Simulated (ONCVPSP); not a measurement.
**Plane-wave convergence, ONCV potential for Bk (Z = 97)**

| Item | Value |
| --- | --- |
| Element | Bk (Z = 97) |
| Generator | ONCVPSP 4.0.1 |
| Type | optimised norm-conserving Vanderbilt (ONCV) |
| Functional | PBE |
| Relativity | scalar-relativistic |
| Frozen core | [Rn] |
| Valence charge | 11 |
| Reference configuration | 5f8 6d1 7s2 |
| Partial waves | 7s: rc 3.30 bohr, ncon 4, nbas 7, qcut 1.7 1/bohr, 3 projectors, debl 1.2 Ha; p scattering state at 0.29 Ha: rc 3.00 bohr, ncon 4, nbas 7, qcut 2.2 1/bohr, 1 projector; 6d: rc 3.60 bohr, ncon 4, nbas 8, qcut 4.9 1/bohr, 1 projector; 5f: rc 1.15 bohr, ncon 4, nbas 7, qcut 8.7 1/bohr, 3 projectors, debl 1.9 Ha |
| Local potential | polynomial inside 0.95 bohr (lpopt 3, dvloc0 0 Ha) |
| Core correction | Teter function, fcfact 2, rcfact 1.1 |

Question: For each optimised wave give the share of its norm inside rc, the residual kinetic energy above qcut (Ha) and the cutoffs (Ha) for errors of 10, 1, 0.1 and 0.01 mHa per electron.

Answer:

| wave | norm inside rc | residual KE | 10 mHa | 1 mHa | 0.1 mHa | 0.01 mHa |
| --- | --- | --- | --- | --- | --- | --- |
| 7s | 0.401 | 5.6e-03 | 1.2 | 4.4 | 10.1 | 11.8 |
| s projector 2 | 0.162 | 1.7e-01 | 3.8 | 10.2 | 12.9 | 14.7 |
| s projector 3 | 0.182 | 4.4e-01 | 7.0 | 18.6 | 22.2 | 26.7 |
| p projector 1 | 0.114 | 3.8e-03 | 1.2 | 12.5 | 16.3 | 22.7 |
| 6d | 0.685 | 1.7e-09 | 4.2 | 6.0 | 7.4 | 8.6 |
| 5f | 0.563 | 9.6e-02 | 116.8 | 149.1 | 187.7 | 265.4 |
| f projector 2 | 0.115 | 4.3e-02 | 45.3 | 111.8 | 198.9 | 254.9 |
| f projector 3 | 0.064 | 5.5e-02 | 47.0 | 90.4 | 203.5 | 225.6 |

The occupied waves need 149 Ha and 188 Ha for 1 and 0.1 mHa. Note: ghosts flagged at negative energy: s at -286.3 eV, p at -294.9 eV, p at -22.2 eV, d at -26.0 eV, f at -377.4 eV and 1 more (a further GHOST(-) flag falls on a real empty level of the atom); no localised positive-energy state flagged. A true bound ghost makes a file unfit for plane-wave use. 2 of 4 tests not solved or not reliable.

Time and hardware: the ONCVPSP run behind this took 8.3 s (wall time) on one thread (processor not recorded).
